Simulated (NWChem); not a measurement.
```tsv
	SMILES	formula	geometry optimised at
A	[OH][Zr]([Cl])([Cl])[OH]	ZrH2O2Cl2	PBE0/def2-SVP
B	[Br][Sn][Br]	SnBr2, singlet	PBE0/def2-SVP
C	O[SiH3]	SiH4O	PBE0/def2-SVP
D	[CH3][Zn][CH3]	C2H6Zn	PBE0/def2-SVP
```

Question: Rank by dipole moment, lowest first, as NWChem gives it at M06-L/def2-SVP; def2 core potentials past Kr. Flexible species stand in one conformer each, which need not be the lowest.

Answer: D (0.00 D), C (1.37 D), B (3.20 D), A (4.18 D)
